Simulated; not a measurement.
The cluster TaC₈⁺, relaxed as a singlet with RKS PBE-D4/def2-SVP, starting from the GFN2-xTB geometry. Force threshold 0.02 eV/Å.

In the def2 sets Ta takes a core potential; there is no spin–orbit coupling. The restricted singlet is unstable towards broken spin symmetry in Hartree–Fock (as tested in another run); at PBE-D4/def2-SVP this wasn't settled. Another isomer (singlet) lies 0.98 eV lower at PBE0-D4/def2-TZVP; other spin states weren't run for this one.

Start:

```csv
atom,x (Å),y (Å),z (Å)
Ta1,3.137,4.462,-1.805
C2,2.053,2.895,-1.188
C3,0.659,0.905,-0.389
C4,-2.861,-3.948,1.723
C5,-1.431,-2.041,0.807
C6,1.367,1.913,-0.794
C7,-0.741,-1.066,0.418
C8,-2.151,-3.049,1.221
C9,-0.031,-0.071,0.007
```

(1) Estimate the energy that the relaxation releases and the steps that it takes.

(2) Does the start keep its bonding?

(3) Predict the relaxed structure.

## Answers

(1) 0.71 eV, in 6 steps; 14 s on 4 threads of Arm Neoverse V1 on a shared host. No frequencies were taken in this run, so the end may be a saddle point.

(2) By distances, no bond broke or formed. The bond that changes most is Ta1–C2, from 2.00 to 1.84 Å (atoms count from 1).

(3) 
```xyz
9

Ta    3.1137    4.3941   -1.8035
C     2.1074    2.9688   -1.2235
C     0.6807    0.9507   -0.3998
C    -2.8919   -4.0567    1.6896
C    -1.4524   -2.0480    0.8419
C     1.3801    1.9398   -0.8041
C    -0.7383   -1.0473    0.4243
C    -2.1641   -3.0435    1.2596
C    -0.0352   -0.0579    0.0156
```
Bond lengths: 7 × C–C 1.28 to 1.33 Å; 1 × C–Ta 1.84 Å.
